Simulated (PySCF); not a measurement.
Cl₆In₂, singlet, geometry from GFN2-xTB (such geometries of metal compounds can be far from the true shape) (all electrons, no relativity). Base run: SVWN5/STO-3G (PySCF).

Geometry (Å):
```xyz
8

In     1.7921    -0.0115    -0.0083
In    -1.7921     0.0115     0.0083
Cl     0.0112     1.7463    -0.0077
Cl     2.7781    -0.0088     2.0450
Cl     2.7589    -0.0268    -2.0706
Cl    -0.0112    -1.7463     0.0077
Cl    -2.7589     0.0268     2.0706
Cl    -2.7781     0.0088    -2.0450
```
Charge 0, spin multiplicity 1.
All else is at PySCF's defaults.

The base run was repeated with changes; each row names its change, and settings that it needs were set with it.

```
change                        E (Eh)  HOMO (eV)  HOMO-LUMO gap (eV)  core-seconds (rough)                outcome
----------------------  ------------  ---------  ------------------  --------------------  ---------------------
base                    -14081.02170      -5.51                4.91                     5              converged
functional = revpbe     -14100.19029      -5.50                5.32                     7              converged
functional = hf         -14093.86920     -10.78               15.34                     4              converged
functional = wb97m_v               -          -                   -                     -  cut at the time limit
functional = camb3lyp   -14101.68715      -8.57               10.22                    40              converged
functional = mn12l      -14086.46829      -5.14                5.92                    10              converged
functional = pbe        -14098.96589      -5.52                5.19                     8              converged
functional = b3lyp      -14101.34836      -6.86                7.21                     8              converged
functional = x3lyp      -14100.77461      -6.91                7.38                     8              converged
functional = m06l                [?]        [?]                 [?]                    10              converged
functional = mn15                [?]        [?]                 [?]                    10              converged
functional = pw91,pw91  -14101.54412      -5.59                5.20                     7              converged
functional = o3lyp               [?]        [?]                 [?]                     8              converged
```

### Question
Some entries are withheld; supply them.

### Answer

- functional = m06l, E (Eh): -14101.75437
- functional = m06l, HOMO (eV): -5.90
- functional = m06l, HOMO-LUMO gap (eV): 5.91
- functional = mn15, E (Eh): -14087.65882
- functional = mn15, HOMO (eV): -8.00
- functional = mn15, HOMO-LUMO gap (eV): 9.00
- functional = o3lyp, E (Eh): -14104.60824
- functional = o3lyp, HOMO (eV): -6.45
- functional = o3lyp, HOMO-LUMO gap (eV): 6.67

Total energies compare only within one method and basis.
